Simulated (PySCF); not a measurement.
# Shieldings and the share of exact exchange

Molecule: SMILES [SiH2](CC)[AsH2], C$_{2}$H$_{9}$AsSi.

Geometry:
```json
{"atom": "C1", "x (Å)": "-1.539", "y (Å)": "-0.076", "z (Å)": "-1.249"}
{"atom": "C2", "x (Å)": "-1.017", "y (Å)": "-0.371", "z (Å)": "0.154"}
{"atom": "Si3", "x (Å)": "0.839", "y (Å)": "-0.709", "z (Å)": "0.238"}
{"atom": "As4", "x (Å)": "2.012", "y (Å)": "1.149", "z (Å)": "-0.667"}
{"atom": "H5", "x (Å)": "-1.053", "y (Å)": "0.812", "z (Å)": "-1.685"}
{"atom": "H6", "x (Å)": "-2.624", "y (Å)": "0.111", "z (Å)": "-1.246"}
{"atom": "H7", "x (Å)": "-1.351", "y (Å)": "-0.916", "z (Å)": "-1.936"}
{"atom": "H8", "x (Å)": "-1.238", "y (Å)": "0.468", "z (Å)": "0.837"}
{"atom": "H9", "x (Å)": "-1.527", "y (Å)": "-1.250", "z (Å)": "0.585"}
{"atom": "H10", "x (Å)": "1.185", "y (Å)": "-1.889", "z (Å)": "-0.618"}
{"atom": "H11", "x (Å)": "1.254", "y (Å)": "-1.014", "z (Å)": "1.643"}
{"atom": "H12", "x (Å)": "3.352", "y (Å)": "0.640", "z (Å)": "-0.145"}
{"atom": "H13", "x (Å)": "1.773", "y (Å)": "1.986", "z (Å)": "0.587"}
```

GIAO shieldings (ppm, equivalent atoms averaged) in PySCF 2.14.0 with density-fitted response routines on the PBE0-D3(BJ)/def2-SVP geometry, basis pcSseg-1, gas phase, non-relativistic:

```tsv
functional	exact exchange (%)	σ(Si3)
BLYP	0	355.5
BP86	0	367.6
PBE	0	369.8
B3LYP	20	369.5
PBE0	25	386.1
BHandHLYP	50	389.4
HF	100	423.6
```

(1) Fit each shielding as a line in the percentage of exact exchange.

(2) What does the line predict for mPW1PW91 (25 %), and what does the run give?

Answers

(1) σ(Si3) = 363.9 + 0.58 x (rms 5.7 ppm). The functionals also differ in their semilocal parts, which the line can't hold; Hartree–Fock has no correlation at all.

(2) σ(Si3): 378.4 predicted, 383.7 computed ppm.

Time and hardware: 8 timed runs behind this (inputs of 13 atoms) took 7.3 to 18 s of wall time each (median 13 s), on one thread of Arm Neoverse V1. Among them: HF/pcSseg-1 NMR shielding, 7.3 s; BHandHLYP/pcSseg-1 NMR shielding, 12 s; mPW1PW91/pcSseg-1 NMR shielding, 13 s; B3LYP/pcSseg-1 NMR shielding, 13 s; PBE/pcSseg-1 NMR shielding, 18 s; BP86/pcSseg-1 NMR shielding, 18 s. Each time covers all that its run computed. The hosts were shared, so the times are rough.
